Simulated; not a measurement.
Task: Charge is removed step by step from the 5p3/2 level of Lu2+, starting from [Kr] 4d10 4f14 5s2 5p(1/2: 2, 3/2: 4) 6s1. Code: a radial shooting solver on a logarithmic mesh with Libxc functionals. Model: Dirac Kohn-Sham, PBE, spin-unpolarised, spherical densities, finite nucleus; Fermi nuclear charge, rms radius 5.37 fm. At the starting occupation the eigenvalue is -46.757 eV. Estimate the energy to remove one whole electron from this level, the eigenvalue at the end, and how far E(n) bends from a straight line.

Result: Delta-SCF 53.776 eV; final eigenvalue -60.934 eV; the deviation from the straight line is -1.773 eV at 0.5 electron removed, the largest on the grid computed. Slater's transition state (half an electron removed) gives 53.741 eV. Integrating minus the eigenvalue over the occupation (Janak's theorem) gives 53.776 eV. The mean slope of the eigenvalue, de/dn, is 14.2 eV per electron.

Time and hardware: 9 timed runs behind this took 0.17 to 0.19 s of wall time each (median 0.18 s), on one thread (processor not recorded).
